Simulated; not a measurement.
Reaction (hydrogenolysis of a C–C bond): `CC[CH2][SbH2]` + H₂ → `[CH3][SbH2]` + `CC`

Program: an electronic-structure code. Geometries: PBE0-D4/def2-TZVP. ΔE: electronic, gas phase. CCSD(T)/CBS adds triple-zeta CCSD(T) − MP2 to the extrapolated MP2 energy (def2 sets, frozen cores). This one scheme is used for every species. DFT in def2-TZVPP. Elements past krypton have def2 core potentials. For Sb outer-core shells are correlated without core-valence functions, which leaves a few kJ/mol of doubt a bond. Each species was taken in one conformer, which may not be the lowest.

```json
{"level": "PBE-D4", "ΔE (eV)": "-0.65"}
{"level": "r2SCAN-D4", "ΔE (eV)": "-0.68"}
{"level": "SCS-MP2/def2-TZVPP", "ΔE (eV)": "-0.65"}
{"level": "HF/def2-QZVPP", "ΔE (eV)": "-0.95"}
```

Problem. What does CCSD(T)/CBS give? (Best estimate.)

Solution. The program gave: -0.63 eV. The listed levels differ from it by -0.02, -0.05, -0.02, -0.32 eV.

Largest T1 diagnostic among the species: 0.013.

In def2-TZVPP, CCSD(T) changes the Hartree–Fock value by +0.30 eV (the triples alone add +0.06 eV) and MP2 changes it by +0.36 eV. The D4 term adds +0.14 eV with B3LYP and +0.08 eV with PBE0; it sums over pairs of atoms, weighted by their polarisabilities, and B3LYP, whose exchange is more repulsive, gets the larger term.

B3LYP here is the variant with VWN-RPA as its local correlation; programs differ in this.

CCSD(T)/CBS has its own doubt, a few kJ/mol and more with outer-core shells, so smaller differences from it don't rank the levels.

Wall-clock times of runs on species here (2 to 13 atoms): PBE-D4/def2-TZVPP single point (4 runs), 0.1 to 3.3 s each on 2 to 4 threads; PBE0-D4/def2-TZVPP single point (4 runs), 0.05 to 4 s each on 2 to 4 threads; MP2/def2-QZVPP single point (2 runs), 10 to 29 s each on 2 to 4 threads; CCSD(T)/def2-QZVPP single point (2 runs), 0.15 s to 4.8 min each on 2 threads. The processor was Intel Xeon Platinum 8259CL (where recorded). Some hosts were shared with other jobs. The program was a development build.
